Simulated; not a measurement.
Trial structure: C2H11NSi2 (intended: SMILES CC(N)([SiH3])[SiH3]), positions of C1 and N3 exchanged.

```xyz
16

C      0.4721     0.1305     1.6176
C      0.0363     0.1422     0.2189
N      0.0376     1.5804    -0.3111
Si     1.1717    -0.9298    -0.8399
Si    -1.7056    -0.5588     0.1073
H     -0.6268     2.2208     0.3085
H      1.0628     2.0077    -0.2724
H     -0.3173     1.6157    -1.3641
H      0.4977    -0.8562     1.9661
H      1.4504     0.4974     1.6778
H      0.7084    -0.9100    -2.2355
H      1.1543    -2.3116    -0.3372
H      2.5431    -0.4039    -0.7734
H     -2.6152     0.2586     0.9236
H     -1.7131    -1.9421     0.6062
H     -2.1563    -0.5410    -1.2924
```
Charge 0, spin multiplicity 1.

Q: Where does a relaxation with PBE0/def2-TZVP, restricted take it?

A: After 85 energy evaluations the energy has fallen by 328.7 kJ/mol and it ends as a complex of C2H8Si2 + H3N (closest contact N3···H16 3.0 Å), SMILES C=C([SiH3])[SiH3].N. Against the start: No longer counted as bonds: C2–N3 (1.53 → 3.34 Å). The end point (C1): very flat minimum (lowest mode 11 cm⁻¹; its symmetry is not resolved).

Final geometry:
```xyz
16

C      0.6998    -0.2404     1.7251
C      0.2815    -0.6952     0.5403
N     -0.6466     2.2509    -0.7315
Si     1.5250    -1.3938    -0.6586
Si    -1.5405    -0.6713     0.1103
H     -0.2541     2.7505     0.0571
H      0.0800     2.1830    -1.4339
H     -1.3853     2.8264    -1.1176
H      0.0181     0.1926     2.4563
H      1.7454    -0.2766     2.0288
H      1.5993    -0.5500    -1.8844
H      1.1423    -2.7658    -1.0907
H      2.8708    -1.4361    -0.0228
H     -2.2862     0.2808     0.9715
H     -2.0745    -2.0407     0.3821
H     -1.7750    -0.4144    -1.3321
```

Another start of this set ends 47.0 kJ/mol lower at this level (the intended structure, SMILES CC(N)([SiH3])[SiH3]; Cs). Distances between the pieces and their soft modes are only loosely converged. Bonds are judged by distance (1.2 times the sum of covalent radii, 1.32 for bridging hydrogen, 1.5 where pieces are held stiffly; atoms across a flat four-ring of two O, N, S or halogen bridges, and doubly bridged s-block atoms, are not joined).

The first relaxation and Hessian took about 30 core-minutes (a rough figure).
